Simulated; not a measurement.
Results of a calculation; reference values are marked as such.
Species: the iron ion Fe+. Configuration: [Ar] 3d6 4s1. Code: a radial shooting solver on a logarithmic mesh with Libxc functionals. Model: scalar-relativistic Kohn-Sham, r2SCAN, spin-unpolarised, spherical densities, finite nucleus; meta-GGA in the generalised Kohn-Sham scheme; Fermi nuclear charge, rms radius 3.7377 fm.

Normalised radial functions P(r) = r R(r), r in bohr:

```
   r/bohr * 2p, o 3s (the largest magnitude, 2.01, reaches the edge; | marks zero, & curves that meet)
 0.004404                             * o
 0.005046                             * o
 0.005781                             * o
 0.006676                             * o
 0.007649                             *  o
 0.008763                             |* o
  0.01004                             |* o
   0.0115                             |* o
  0.01318                             |*  o
  0.01522                             |*  o
  0.01744                             | * o
  0.01998                             | *  o
  0.02289                             |  * o
  0.02622                             |   *o
  0.03004                             |   *o
  0.03469                             |    o*
  0.03975                             |    o *
  0.04554                             |   o   *
  0.05217                             |  o      *
  0.05977                             | o         *
  0.06903                             |o            *
  0.07909                             o                *
  0.09061                           o |                  *
   0.1038                         o   |                    *
   0.1189                       o     |                       *
   0.1363                      o      |                        *
   0.1574                     o       |                          *
   0.1803                    o        |                          *
   0.2065                     o       |                          *
   0.2366                      o      |                        *
   0.2711                        o    |                      *
   0.3106                            o|                   *
   0.3587                             |  o            *
    0.411                             |      o    *
   0.4708                             |        * o
   0.5394                             |     *       o
    0.618                             |   *           o
   0.7138                             | *              o
   0.8177                             |*              o
   0.9369                             *             o
    1.073                             *          o
     1.23                             *        o
    1.409                             *     o
    1.627                             *   o
    1.864                             * o
    2.136                             *o
    2.447                             &
    2.803                             &
    3.212                             &
    3.709                             &
    4.249                             &
    4.868                             &
    5.578                             &
     6.39                             &
    7.321                             &
    8.455                             &
    9.687                             &
     11.1                             &
```

2p: eigenvalue -713.34 eV, 0 radial nodes, <r> = 0.235 bohr, 90 % of the charge inside 0.385 bohr. 3s: eigenvalue -105.89 eV, 2 radial nodes at r = 0.0762, 0.327 bohr, <r> = 0.811 bohr, 90 % of the charge inside 1.21 bohr.

Timing: the run behind this needed 0.13 s of wall time on one thread (processor not recorded).
